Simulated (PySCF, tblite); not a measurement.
Isomers of [C6H14P]+ (charge +1). Computed values, GFN2-xTB/tblite, gas phase, harmonic and unscaled. Errors from tens to a few hundred cm⁻¹ against measured bands are possible. Modes of hydrogen on phosphorus can be 10 to 20 % off. One conformer each.

Electronic energies: PBE0-D3(BJ)/def2-SVP at its own geometries (PySCF, gas phase).

```
                   SMILES  electronic energy, lowest = 0 (kcal/mol)
        C=C[PH2+]C(C)(C)C                                      16.6
          C[PH+](C)C1CCC1                                       0.0
CC[C@@H]1[C@H](C)[P@H+]1C                                      14.9
```

Task: How do GFN2-xTB zero-point energies change the relative energies?

Result: 
```tsv
SMILES	ZPE (kcal/mol)	of it from modes above 1550 cm⁻¹	electronic (kcal/mol)	with ZPE, lowest = 0 (kcal/mol)	lowest mode (cm⁻¹)	rings
C[PH+](C)C1CCC1	114.3	59.3	0.0	0.0	19	1
CC[C@@H]1[C@H](C)[P@H+]1C	113.9	59.4	14.9	14.5	68	1
C=C[PH2+]C(C)(C)C	112.5	61.4	16.6	14.8	47	0
```

The zero-point energies span 1.8 kcal/mol, from `C=C[PH2+]C(C)(C)C` to `C[PH+](C)C1CCC1`. The order is unchanged.

Task: And how do the electronic energies of GFN2-xTB itself compare?

Result: `C[PH+](C)C1CCC1` 0.0; `CC[C@@H]1[C@H](C)[P@H+]1C` 21.9; `C=C[PH2+]C(C)(C)C` 19.8 kcal/mol, lowest = 0. Against the energies above, taken from the same isomer `C[PH+](C)C1CCC1`, the largest difference is 7.0 kcal/mol. The two levels were optimised apart and needn't hold the same conformer.

Wall-clock times with 21 atoms in the input: PBE0-D3(BJ)/def2-SVP geometry optimisation in PySCF (3 runs), 83 s to 4.1 min each. They ran on one thread of various Arm Neoverse and Intel Xeon processors. The times give a sense of scale. The hosts were shared with other jobs.
